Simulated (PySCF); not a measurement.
Molfile (atoms numbered from 1):
```
C3H7BO2
     RDKit          3D

 13 13  0  0  0  0  0  0  0  0999 V2000
    2.0581   -0.3937    1.2423 B   0  0  0  0  0  0  0  0  0  0  0  0
    0.7316   -0.2412    0.4448 C   0  0  0  0  0  0  0  0  0  0  0  0
   -0.4353   -0.7342    1.0334 O   0  0  0  0  0  0  0  0  0  0  0  0
   -1.5029   -0.2620    0.2456 C   0  0  0  0  0  0  0  0  0  0  0  0
   -0.8958    0.9246   -0.5389 C   0  0  0  0  0  0  0  0  0  0  0  0
    0.4139    1.0284   -0.0384 O   0  0  0  0  0  0  0  0  0  0  0  0
    2.1835   -1.3268    1.9940 H   0  0  0  0  0  0  0  0  0  0  0  0
    2.9855    0.3256    0.9702 H   0  0  0  0  0  0  0  0  0  0  0  0
    1.0150   -0.9127   -0.4359 H   0  0  0  0  0  0  0  0  0  0  0  0
   -2.3280    0.0320    0.9116 H   0  0  0  0  0  0  0  0  0  0  0  0
   -1.8710   -1.0481   -0.4395 H   0  0  0  0  0  0  0  0  0  0  0  0
   -1.4159    1.8783   -0.3675 H   0  0  0  0  0  0  0  0  0  0  0  0
   -0.8897    0.7206   -1.6266 H   0  0  0  0  0  0  0  0  0  0  0  0
  1  2  1  0
  2  3  1  0
  3  4  1  0
  4  5  1  0
  5  6  1  0
  6  2  1  0
  1  7  1  0
  1  8  1  0
  2  9  1  0
  4 10  1  0
  4 11  1  0
  5 12  1  0
  5 13  1  0
M  END
```

Geometry: PBE0-D3(BJ)/def2-SVP; GIAO shifts from PySCF, gas phase, non-relativistic, averaged over equivalent atoms.

At PBE0/6-31G* (98 basis functions, 14 s wall time on 1 thread of an Arm Neoverse N1, shared host):
```csv
atoms,δ (ppm)
B1,71.1
C2,106.8
C4/C5,62.6
O3/O6,59.1
H7/H8,7.43
H9,4.54
H10/H12,3.79
H11/H13,3.61
```

Scale: $^{11}$B (112.25 ppm) vs BF3·OEt2; $^{13}$C (194.14 ppm) and $^{1}$H (31.96 ppm) vs TMS; H2O for $^{17}$O (324.18 ppm) (reference shieldings calculated alike).

Question: Estimate the result of repeating the calculation with PBE0/pcSseg-1.

Answer: 
| atoms | δ at PBE0/pcSseg-1 | change |
| --- | --- | --- |
| B1 | 76.0 | +4.9 |
| C2 | 114.7 | +7.9 |
| C4/C5 | 65.8 | +3.2 |
| O3/O6 | 82.0 | +22.9 |
| H7/H8 | 7.22 | -0.21 |
| H9 | 4.43 | -0.11 |
| H10/H12 | 3.86 | +0.07 |
| H11/H13 | 3.61 | +0.00 |

Scale: BF3·OEt2 for $^{11}$B (σref 100.73); TMS for $^{13}$C (σref 184.41) and $^{1}$H (σref 31.27); $^{17}$O (σref 334.56) vs H2O (reference shieldings calculated alike).

The largest change is at O3/O6 (ether oxygen). Cost: 137 basis functions, 19 s wall time on 1 thread of an Arm Neoverse N1, shared host.

A carbon bonded to boron is broadened by the quadrupolar boron nucleus and is often missing from a measured spectrum. Experimental scales use liquid or dissolved standards, which lie at an offset from isolated H2O (liquid H2O: subtract about 36 ppm).
